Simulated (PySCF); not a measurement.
I₂Sn, charge +1, doublet, geometry from GFN2-xTB (such geometries of metal compounds can be far from the true shape) (a state made from the parent by changing its charge; the spin is typed, not shown lowest) (core potentials on I, Sn).

Input for PySCF:
```python
from pyscf import gto, scf, dft
import numpy

mol = gto.M(
    atom='''
Sn   -0.00242820   -0.00227352    1.36744649
I     0.99109659   -1.68231466   -0.64606286
I    -0.98880584    1.68445949   -0.64398100
''',
    basis='def2-tzvpd',
    ecp={'I': 'def2-tzvpd', 'Sn': 'def2-tzvpd'},
    charge=1,
    spin=1,
    verbose=4,
)
print('smallest overlap eigenvalue', numpy.linalg.eigvalsh(mol.intor('int1e_ovlp'))[0])

mf = dft.UKS(mol)
mf.xc = 'pbe0'
mf = mf.density_fit(auxbasis='def2-universal-jkfit')
mf.kernel()
```

Problem. What does this run give for the total energy, <S^2>, nuclear repulsion energy, Mulliken (on the basis functions themselves) charges in atom order, number of basis functions, HOMO energy?

Solution. 
The total energy is -809.5445 Eh, the <S^2> is 0.759 and the nuclear repulsion energy is 292.2539 Eh. The Mulliken (on the basis functions themselves) charges in atom order comes out as Sn1 0.67, I2 0.16, I3 0.16. The number of basis functions comes out as 174 and the HOMO energy comes out as -12.34 eV.

These values belong to the state on which the SCF converged, which isn't shown to be the lowest.

Problem. Roughly what does it cost on one core?

Solution. about 28 core-seconds (a rough figure).
